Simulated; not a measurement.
The numbers below are computed, except where a source is named.
Nb+, 40 electrons, occupied as [Kr] 4d4. Level of theory: scalar-relativistic Kohn-Sham, PBEsol, spin-polarised, spherical densities, finite nucleus; open shells are filled with parallel spins first (spin-orbit coupling, left out, can overturn this in heavy ions); Fermi nuclear charge, rms radius 4.324 fm (a radial shooting solver on a logarithmic mesh with Libxc functionals).

Normalised radial functions P(r) = r R(r), r in bohr:

r	4p down	4d down
0.004895	0.0076	0.0000
0.006425	0.0123	0.0001
0.008502	0.0202	0.0002
0.01125	0.0327	0.0005
0.01476	0.0514	0.0011
0.01954	0.0802	0.0024
0.02564	0.1199	0.0049
0.03393	0.1740	0.0101
0.04453	0.2359	0.0197
0.05892	0.2971	0.0379
0.07796	0.3298	0.0693
0.1023	0.2975	0.1168
0.1354	0.1616	0.1839
0.1777	-0.0728	0.2578
0.2352	-0.3498	0.3172
0.3087	-0.5118	0.3197
0.4084	-0.4127	0.2250
0.5404	-0.0090	0.0196
0.7093	0.5179	-0.2509
0.9385	0.9177	-0.5215
1.232	0.9731	-0.6881
1.63	0.7247	-0.7123
2.139	0.3967	-0.6166
2.831	0.1521	-0.4560
3.745	0.0384	-0.2795
4.916	0.0061	-0.1394
6.505	0.0005	-0.0525

4p down: eigenvalue -39.350 eV, 2 radial nodes at r = 0.165, 0.543 bohr, <r> = 1.30 bohr, 90 % of the charge inside 1.93 bohr. 4d down (empty): eigenvalue -7.480 eV, 1 radial node at r = 0.552 bohr, <r> = 2.07 bohr, 90 % of the charge inside 3.39 bohr.

The calculation behind this needed 0.3 s on one thread (processor not recorded).
